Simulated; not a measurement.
Values are calculated unless marked as measured or tabulated.
The hassium ion Hs3+, configuration [Rn] 5f14 6d4 7s1.

Level of theory: scalar-relativistic Kohn-Sham, PBE, spin-polarised, spherical densities, finite nucleus; open shells are filled with parallel spins first (spin-orbit coupling, left out, can overturn this in heavy ions); Fermi nuclear charge, rms radius 5.97 fm (estimated from 0.836 A^(1/3) + 0.57 fm) (a radial shooting solver on a logarithmic mesh with Libxc functionals).

Energy parts (hartree):
part                        energy
total                  -42523.1826
kinetic                 54613.1895
electron-nucleus      -111713.4399
Hartree                 15212.5412
exchange-correlation     -635.4734

Orbitals (lengths in bohr, moments of r in powers of bohr; r(90%) holds 90 % of the orbital's charge):
| orbital | occ. | eigenvalue (hartree) | r(90%) | <r^2> |
|---|---|---|---|---|
| 1s up | 1 | -6400.143 | 0.0199 | 0.0001598 |
| 1s down | 1 | -6400.143 | 0.0199 | 0.0001598 |
| 2s up | 1 | -1280.676 | 0.0696 | 0.002334 |
| 2s down | 1 | -1280.671 | 0.0696 | 0.002334 |
| 2p up | 3 | -987.0887 | 0.0717 | 0.002340 |
| 2p down | 3 | -987.0841 | 0.0717 | 0.002340 |
| 3s up | 1 | -340.3605 | 0.169 | 0.01511 |
| 3s down | 1 | -340.3586 | 0.169 | 0.01511 |
| 3p up | 3 | -261.5660 | 0.185 | 0.01764 |
| 3p down | 3 | -261.5640 | 0.185 | 0.01764 |
| 3d up | 5 | -209.8780 | 0.175 | 0.01498 |
| 3d down | 5 | -209.8746 | 0.175 | 0.01498 |
| 4s up | 1 | -95.81691 | 0.350 | 0.06771 |
| 4s down | 1 | -95.81266 | 0.350 | 0.06771 |
| 4p up | 3 | -70.27526 | 0.392 | 0.08396 |
| 4p down | 3 | -70.27135 | 0.392 | 0.08395 |
| 4d up | 5 | -50.58457 | 0.413 | 0.09054 |
| 4d down | 5 | -50.57991 | 0.413 | 0.09054 |
| 4f up | 7 | -31.74198 | 0.408 | 0.08286 |
| 4f down | 7 | -31.73757 | 0.408 | 0.08286 |
| 5s up | 1 | -24.61691 | 0.685 | 0.2657 |
| 5s down | 1 | -24.60690 | 0.686 | 0.2657 |
| 5p up | 3 | -16.22174 | 0.793 | 0.3520 |
| 5p down | 3 | -16.21299 | 0.793 | 0.3520 |
| 5d up | 5 | -9.19523 | 0.920 | 0.4597 |
| 5d down | 5 | -9.18627 | 0.919 | 0.4591 |
| 6s up | 1 | -5.02983 | 1.45 | 1.173 |
| 6s down | 1 | -4.98497 | 1.44 | 1.157 |
| 6p up | 3 | -2.91871 | 1.84 | 1.847 |
| 6p down | 3 | -2.83135 | 1.81 | 1.806 |
| 5f up | 7 | -2.75632 | 1.23 | 0.7555 |
| 5f down | 7 | -2.73473 | 1.21 | 0.7419 |
| 6d up | 4 | -1.29986 | 2.65 | 3.679 |
| 7s up | 1 | -1.27228 | 3.32 | 6.138 |
| 6d down | 0 | -1.17265 | 2.66 | 3.674 |
| 7s down | 0 | -1.14758 | 3.36 | 6.280 |

The highest occupied level is 7s up at -34.621 eV. For comparison, the ionisation energy in NIST's Atomic Spectra Database is 37.7 eV (semi-empirical). In exact Kohn-Sham theory the highest level is minus the ionisation energy, but local and semilocal functionals leave it too shallow, through self-interaction and a potential that decays too fast; potentials with the right tail come closer. The spin density at the nucleus is 1381 e/bohr^3 (1s 4, 2s -8, 3s 4, 4s 6, 5s 2, 6s -160, 7s 1533). Summed over all electrons, <r^2> = 54.87 bohr^2, which gives a Langevin (diamagnetic) susceptibility term of -43.5 x 10^-6 cm^3/mol. Spin moment in Bohr magnetons: 5. The electron density at the nucleus is 2.821e+07 e/bohr^3 (large components only). The density falls to 0.001 e/bohr^3 at r = 3.74 bohr.

Time and hardware: the run behind this needed 0.48 s on one thread (processor not recorded).
